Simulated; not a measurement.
CClGeN, SMILES `[C-]#[N+][Ge][Cl]` (lower singlet) (charge 0, multiplicity 1). This singlet lies 2.52 eV below the relaxed triplet at the level frozen-core CCSD(T)/cc-pVTZ.

Cartesian coordinates (Å):
```xyz
4

C     -1.9296    -0.3976     0.1126
N     -0.8483    -0.0118    -0.1452
Ge     0.6878     1.0347    -0.5209
Cl     2.0901    -0.6253    -0.8075
```
Charge 0, spin multiplicity 1.

Question: Give the natural occupations of the active orbitals, the CASSCF energy and the corrected energy for frozen-core SC-NEVPT2@CASSCF(2e,2o)/cc-pVTZ // B3LYP-D3(BJ)/def2-TZVP run with an electronic-structure code.

Answer: 
The natural occupations is 1.95, 0.05. The CASSCF energy is -2627.3296 Ha and the corrected energy comes out as -2627.9700 Ha.
